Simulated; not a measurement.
Reactions of `C=[CH][Zn][CH3]`.

Computed with an electronic-structure code on PBE0-D4/def2-TZVP structures; ΔE is electronic, products minus reactants. CCSD(T)/CBS is the MP2 limit (def2-TZVPP, def2-QZVPP) plus CCSD(T) − MP2 in def2-TZVPP, frozen cores. This one scheme is used for every species, atoms too. For atomizations the MP2-based limit and the directly extrapolated one differ by several kJ/mol either way, and by 10 to 25 for some Ge, Se and Sn compounds, so smaller differences from it don't rank the levels. DFT in def2-TZVPP. Open shells (•) are unrestricted, without spin–orbit coupling. Spin–orbit coupling would lower the free atoms: a little for C. Bonds to Se, Zn are less sure, by a few kJ/mol each and by 10 to 20 or more in all where they break to atoms, as the def2 sets lack core-valence functions. Scalar relativity is left out up to krypton. One conformer a species, not always the lowest.

| reaction | B2PLYP (kJ/mol) | CCSD(T)/CBS(def2) (kJ/mol) |
| --- | --- | --- |
| `C=[CH][Zn][CH3]` + `FC(F)(F)[SeH]` → `[CH3][Zn][Se]C(F)(F)F` + ethylene | -134 | -141 |
| `C=[CH][Zn][CH3]` + H₂ → `C=[CH][ZnH]` + CH₄ | -43 | -36 |
| `C=[CH][Zn][CH3]` + `CCl` → `C=CCCl` + `[CH3][ZnH]` | 15 | 15 |
| `C=[CH][Zn][CH3]` → 3 C• + 6 H• + Zn (atom) | 3539 | 3567 |
| `C=[CH][Zn][CH3]` + H₂ → `[CH3][ZnH]` + ethylene | -35 | -30 |
| `C=[CH][Zn][CH3]` → `[CH2]` (triplet) + `C=[CH][ZnH]` | 457 | 467 |
| `C=[CH][Zn][CH3]` + `O=CN[SiH3]` → `C=CN([SiH3])C=O` + `[CH3][ZnH]` | 33 | 34 |
| `C=[CH][Zn][CH3]` + `CB[SiH2]N` → `C=[CH][ZnH]` + `CB[SiH](C)N` | -10 | -11 |
| `C=[CH][Zn][CH3]` + `C[SeH]` → `[CH3][Zn][Se]C` + ethylene | -117 | -124 |
| `C=[CH][Zn][CH3]` + SiH₄ → `C=[CH][Zn][SiH3]` + CH₄ | -42 | -43 |

Largest T1 diagnostic: 0.017, for Zn (atom).

Wall-clock times of runs on species here (2 to 15 atoms): PBE0-D4/def2-TZVPP single point (19 runs), 0.05 to 14 s each on 2 to 4 threads; PBE0-D4/def2-TZVP vibrational analysis (18 runs), 0.15 s to 4.3 min each on 2 to 4 threads, plus one NVIDIA H100 GPU for one of the runs. They ran on various AMD EPYC, Arm Neoverse and Intel Xeon processors (where recorded). Some hosts and some GPUs were shared with other jobs. The program was a development build.
